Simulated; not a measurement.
The numbers below are computed, except where a source is named.
Q: Pu2+, 92 electrons, occupied as [Rn] 5f6. Level of theory: Dirac Kohn-Sham, PBEsol, spin-unpolarised, spherical densities, point nucleus; open shells are shared between the two j in proportion to 2j + 1 (a radial shooting solver on a logarithmic mesh with Libxc functionals). Some entries of the table are withheld. Estimate them.

| orbital | occ. | eigenvalue (eV) | <1/r> (bohr^-1) | r(max) (bohr) |
|---|---|---|---|---|
| 1s1/2 | 2 | -122077.5 | (1) | 0.007796 |
| 2s1/2 | 2 | -22994.64 | 32.50 | 0.04694 |
| 2p1/2 | 2 | -22182.72 | 32.36 | (2) |
| 2p3/2 | 4 | -17919.82 | 23.36 | (3) |
| 3s1/2 | 2 | -5852.544 | 11.78 | 0.1326 |
| 3p1/2 | 2 | -5484.733 | 11.67 | 0.1227 |
| 3p3/2 | 4 | -4496.880 | 9.285 | 0.1409 |
| 3d3/2 | 4 | -3921.758 | 9.190 | 0.1081 |
| 3d5/2 | 6 | -3723.871 | 8.721 | 0.1130 |
| 4s1/2 | 2 | -1517.868 | 5.051 | 0.2949 |
| 4p1/2 | 2 | -1351.401 | 4.934 | 0.2907 |
| 4p3/2 | 4 | -1090.955 | 4.115 | 0.3259 |
| 4d3/2 | 4 | -828.1002 | 3.938 | 0.3133 |
| 4d5/2 | 6 | -780.5685 | 3.773 | 0.3233 |
| 4f5/2 | 6 | (4) | 3.515 | 0.2734 |
| 4f7/2 | 8 | (5) | 3.453 | 0.2778 |
| 5s1/2 | 2 | -348.8286 | 2.257 | 0.6092 |
| 5p1/2 | 2 | -283.1956 | 2.142 | 0.6256 |
| 5p3/2 | 4 | -219.8235 | 1.835 | 0.6980 |
| 5d3/2 | 4 | -124.2082 | 1.612 | 0.7504 |
| 5d5/2 | 6 | -114.8051 | 1.549 | 0.7740 |
| 6s1/2 | 2 | -62.1767 | 0.9412 | 1.296 |
| 6p1/2 | 2 | (6) | 0.8302 | 1.415 |
| 6p3/2 | 4 | (7) | 0.7014 | 1.620 |
| 5f5/2 | 2.57143 | -15.6740 | 0.9906 | 0.9843 |
| 5f7/2 | 3.42857 | -14.6395 | 0.9599 | 1.005 |
| 7s1/2 | 0 | -14.4528 | 0.3623 | 3.142 |
| 6d3/2 | 0 | -13.5002 | 0.4675 | 2.215 |
| 6d5/2 | 0 | -12.8245 | 0.4461 | 2.314 |

A: 
(1) 1s1/2 <1/r> (bohr^-1): 128.0
(2) 2p1/2 r(max) (bohr): 0.03331
(3) 2p3/2 r(max) (bohr): 0.04251
(4) 4f5/2 eigenvalue (eV): -434.6207
(5) 4f7/2 eigenvalue (eV): -422.0017
(6) 6p1/2 eigenvalue (eV): -43.3155
(7) 6p3/2 eigenvalue (eV): -33.3432

The run behind this needed 0.22 s on one thread (processor not recorded).
